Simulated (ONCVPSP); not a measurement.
Scattering properties, ONCV potential for Hf

ONCVPSP 4.0.1 input, shortened (lines: element, Z, core and valence counts, functional; n l f; lmax; l rc ep ncon nbas qcut; lloc lpopt rc5 dvloc0; l nproj debl; icmod fcfact rcfact), PBE, fully relativistic:

```
  Hf 72.00   12    2        4      upf
    1    0    2.00
    2    0    2.00
    2    1    6.00
    3    0    2.00
    3    1    6.00
    3    2   10.00
    4    0    2.00
    4    1    6.00
    4    2   10.00
    4    3   14.00
    5    0    2.00
    5    1    6.00
    5    2    2.00
    6    0    2.00
    2
    0    3.15    0.00    3    6    2.40
    1    3.15    0.19    4    7    2.10
    2    1.95    0.00    4    7    5.60
    4    1    1.75    6.00
    0    2    2.00
    1    2    1.30
    2    1    1.80
    3    3.50    1.50
```

Open shells are filled in proportion to 2j + 1.

In the p channel the program set the typed energies aside and used 0.050, 1.350 Ha (j = l + 1/2; the other j can differ).

The phase is arctan(r·R′/R) of the radial function R(r), unwrapped; energies in Ha, scanned from -2 to 5 Ha. A pole is an energy at which the radial function vanishes at the test radius. The pseudo phase is shifted by a multiple of π to meet the all-electron one at the reference energy, and phase errors are pseudo minus all-electron; the curves can meet again beyond the range given. Levels narrower than the energy grid can be missing from the lists of poles.

```
channel  radius (bohr)  reference energy (Ha)  poles, all-electron     poles, pseudo  unbroken range about the reference energy with phases within 0.05 rad  phase error 1 Ha above the reference energy (rad)
      s           3.20                  -0.19           0.48, 3.47  0.47, 2.42, 3.99                                                              below 2.3                                             -0.006
   p3/2           3.20                   0.05    -1.21, 1.11, 4.31        1.10, 2.25                                                            -1.0 to 1.8                                             -0.001
   p1/2           3.20                   0.05    -1.50, 0.93, 4.02        0.92, 2.60                                                            -1.4 to 1.8                                             -0.001
   d5/2           1.98                  -0.09                 1.21              1.22                                                              below 3.0                                             +0.001
   d3/2           1.98                  -0.11                 1.11              1.13                                                              below 2.8                                             +0.002
```

Note: no bound ghost flagged; GHOST(+) flagged for p3/2 at 58.7 eV, s at 68.2 eV.

Phases in the p3/2 channel:

```csv
E (Ha),all-electron,pseudo
-1.98,1.364,-1.766
-1.62,1.324,-1.792
-1.26,0.578,-1.833
-0.90,-1.871,-1.903
-0.54,-2.039,-2.056
-0.18,-2.599,-2.608
0.18,-4.068,-4.069
0.54,-4.511,-4.515
0.90,-4.658,-4.660
1.26,-4.748,-4.748
1.62,-4.838,-4.845
1.98,-5.003,-5.770
2.34,-5.842,-7.913
2.70,-7.429,-8.092
3.06,-7.672,-8.571
3.42,-7.757,-10.293
3.78,-7.805,-10.729
4.14,-7.839,-10.851
4.50,-7.870,-10.913
4.86,-7.901,-10.955
```

The ONCVPSP run behind this needed 6.5 s of wall time on one thread (processor not recorded).
